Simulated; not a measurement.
Ga2+, configuration [Ar] 3d9.5 4s1 4p0.5 (fractional occupations, a model configuration). All-electron calculation, Dirac Kohn-Sham, BLYP, spin-unpolarised, spherical densities, finite nucleus; open shells fill j = l - 1/2 first; Fermi nuclear charge, rms radius 3.9973 fm. Program: a radial shooting solver on a logarithmic mesh with Libxc functionals.

Spin-orbit splittings of the eigenvalues, e(l+1/2) - e(l-1/2), with zeta = 2 splitting/(2l+1) and mean radii in bohr:

| shell | occ. | splitting (eV) | zeta (eV) | <r> j=l-1/2 | <r> j=l+1/2 |
|---|---|---|---|---|---|
| 2p | 6 | 27.68 | 18.45 | 0.1883 | 0.1918 |
| 3p | 6 | 3.669 | 2.446 | 0.6684 | 0.6790 |
| 3d | 9.5 | 0.4835 | 0.1934 | 0.7749 | 0.7801 |
| 4p | 0.5 | 0.2643 | 0.1762 | 2.413 | 2.443 |
| 4d | 0 | 0.02000 | 0.008001 | 3.866 | 3.876 |

Time and hardware: the run behind this took 0.13 s (wall time) on one thread (processor not recorded).
